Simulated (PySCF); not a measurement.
Mayer bond orders and bond lengths

Species: GaH2(NMe2), C2H8GaN.
Cartesian coordinates in Å at the PBE0-D3(BJ)/def2-SVP level; atoms count from 1:
```
atom  x, y, z in Å
Ga1    0.962    1.629   -0.003
H2     1.743    1.962   -1.316
H3     0.871    2.482    1.304
N4     0.046    0.051    0.005
C5    -0.722   -0.411    1.131
C6     0.016   -0.850   -1.117
H7    -1.789   -0.556    0.871
H8    -0.676    0.310    1.961
H9    -0.352   -1.384    1.512
H10    0.618   -0.460   -1.951
H11    0.415   -1.850   -0.855
H12   -1.015   -1.007   -1.492
```

Bond orders from the PBE0/pcSseg-1 (pcSseg-2 on Ga) density (PySCF). Geometry: PBE0-D3(BJ)/def2-SVP; no solvent, vibrations or thermal averaging. The calculation is non-relativistic, for gallium too.

**Question.** Set the Mayer orders of the bonds beside their lengths.

**Answer.** 
| bond | length (Å) | Mayer order |
| --- | --- | --- |
| Ga1–H2 | 1.563 | 0.934 |
| Ga1–H3 | 1.564 | 0.934 |
| Ga1–N4 | 1.825 | 1.108 |
| N4–C5 | 1.439 | 0.975 |
| N4–C6 | 1.439 | 0.975 |
| C5–H7 | 1.109 | 0.953 |
| C5–H8 | 1.100 | 0.961 |
| C5–H9 | 1.109 | 0.953 |
| C6–H10 | 1.100 | 0.961 |
| C6–H11 | 1.109 | 0.953 |
| C6–H12 | 1.108 | 0.953 |

**Question.** Sum the orders of all bonds at each heavy atom with more than one neighbour.

**Answer.** Ga1 2.976, N4 3.058, C5 3.842, C6 3.842. Orders between atoms that aren't bonded are not in these sums.

The Mayer order sums products of elements of PS (density times overlap matrix) between the two atoms' basis functions, so it depends on the basis set.

Run time: the PBE0/pcSseg-1 Ga:pcSseg-2 NMR shielding run behind this (12 atoms in its input) needed 23 s (wall time) on one thread of Arm Neoverse V1, with a peak memory of 0.9 GiB. The host was shared, so the time is rough.
